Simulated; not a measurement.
System: C$_{2}$H$_{11}$N$_{2}$Si, net charge 1, singlet state. It need not be the lowest isomer of its formula. 
Coordinates optimised at B3LYP-D3(BJ)/def2-TZVP:
```
Si
N 1 1.6843
H 2 1.0083 1 123.56
H 2 1.0083 3 111.86 1 168.77
C 1 1.8443 2 114.04 3 13.23
H 5 1.0920 1 112.07 2 -167.92
H 5 1.0921 6 107.35 1 120.15
H 5 1.0924 6 108.23 7 115.63
C 1 1.8443 2 114.04 3 154.25
H 9 1.0920 1 112.07 2 167.92
H 9 1.0921 10 107.35 1 -120.15
H 9 1.0924 10 108.23 11 -115.63
N 1 1.9504 2 104.08 3 -96.26
H 13 1.0208 1 110.88 2 -59.12
H 13 1.0208 14 106.62 1 -120.79
H 13 1.0210 14 107.32 15 -114.75
```
Charge +1, spin multiplicity 1.

Total electronic energies in hartree. Cores are frozen in the correlated levels unless marked. No spin-orbit coupling. No relativistic terms. Basis-set limits of correlation are two-point, X^-3; Hartree-Fock from the larger set.

```csv
level,program,energy (Eh)
HF/cc-pV(D+d)Z,unnamed code,-479.87240
HF/cc-pV(T+d)Z,unnamed code,-479.95376
SVWN5/def2-TZVPD,unnamed code,-478.93779
r2SCAN-D4/def2-TZVPD,unnamed code + dftd4,-481.64721
BHLYP-D4/def2-TZVPD,unnamed code + dftd4,-481.67968
wB97X-V/def2-TZVPD,unnamed code,-481.68132
B2GP-PLYP-D4/def2-TZVPD,unnamed code + dftd4,-481.41380
B2GP-PLYP/def2-TZVPD,unnamed code,-481.40907
B2PLYP-D3(BJ)/def2-TZVPD,unnamed code + dftd3,-481.49726
MP2/cc-pVTZ,unnamed code,-480.85894
CCSD/6-31G,unnamed code,-480.22708
CCSD(T)/cc-pV(D+d)Z,unnamed code,-480.69429
CCSD(T)/cc-pV(T+d)Z,unnamed code,-480.95359
CCSD(T)/cc-pVTZ,unnamed code,-480.94840
"CCSD(T)/CBS(cc-pV(T+d)Z,cc-pV(Q+d)Z)",unnamed code,-481.0642
```

Totals of different functionals don't rank their quality; only differences between species are comparable.
